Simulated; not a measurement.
Reaction (cleavage of the Si–Si bond): `[SiH3][SiH2][SiH3]` + `COB(O)S` → `COB(S)O[SiH3]` + `[SiH3][SiH3]`

Computed with an electronic-structure code on PBE0-D4/def2-TZVP structures; ΔE is electronic, products minus reactants. CCSD(T)/CBS adds triple-zeta CCSD(T) − MP2 to the extrapolated MP2 energy (def2 sets, frozen cores). This one scheme is used for every species. DFT in def2-TZVPP. One conformer a species, not always the lowest.

```
             level  ΔE (kcal/mol)  difference from CCSD(T)/CBS
           ωB97X-V          -18.3                          0.4
           ωB97M-V          -19.2                         -0.5
            B2PLYP          -20.0                         -1.3
            r2SCAN          -16.8                          1.9
    MP2/def2-TZVPP          -20.1                         -1.4
SCS-MP2/def2-TZVPP          -21.4                         -2.7
   CCSD/def2-TZVPP          -19.6                         -0.9
CCSD(T)/def2-TZVPP          -18.8                         -0.1
     HF/def2-QZVPP          -25.5                         -6.8
SCS-MP2/def2-QZVPP          -21.6                         -2.9
       CCSD(T)/CBS          -18.7                            0
```

Largest T1 diagnostic among the species: 0.013.

From PBE to PBE0 (25 % exact exchange), in def2-TZVPP and without D4, ΔE moves by −1.6 kcal/mol. In def2-TZVPP, CCSD(T) changes the Hartree–Fock value by +6.2 kcal/mol (the triples alone add +0.8 kcal/mol) and MP2 changes it by +4.9 kcal/mol.

CCSD(T)/CBS has its own doubt, a few kJ/mol and more with outer-core shells, so smaller differences from it don't rank the levels.

Wall times of runs on species here (8 to 13 atoms): PBE0-D4/def2-TZVPP single point (4 runs), 1.4 to 4.3 s each on 2 to 4 threads, plus one NVIDIA H100 GPU for one of the runs; PBE0-D4/def2-TZVP vibrational analysis (2 runs), 20 to 52 s each on 2 to 4 threads. They ran on AMD EPYC 7R13 or Intel Xeon 6975P-C (where recorded). Some hosts and some GPUs were shared with other jobs. The program was a development build.
